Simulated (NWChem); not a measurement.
```json
[
 {"": "A", "SMILES": "C=CCCO", "formula": "C4H8O", "geometry optimised at": "PBE-D3(BJ)/def2-SVP"},
 {"": "B", "SMILES": "[O+]#[C-]->[Ag][OH]", "formula": "CHAgO2", "geometry optimised at": "PBE0/def2-SVP"},
 {"": "C", "SMILES": "[CH3][SbH2]", "formula": "CH5Sb", "geometry optimised at": "PBE0/def2-SVP"},
 {"": "D", "SMILES": "[O]=[Cr](=[O])([F])[SH]", "formula": "CrHSO2F", "geometry optimised at": "PBE0/def2-SVP"}
]
```

Q: Rank by dipole moment, lowest first, as NWChem gives it at LRC-wPBEh/def2-SVP; def2 core potentials past Kr. Flexible species stand in one conformer each, which need not be the lowest.

A: C (0.65 D), A (1.53 D), D (1.97 D), B (4.16 D)
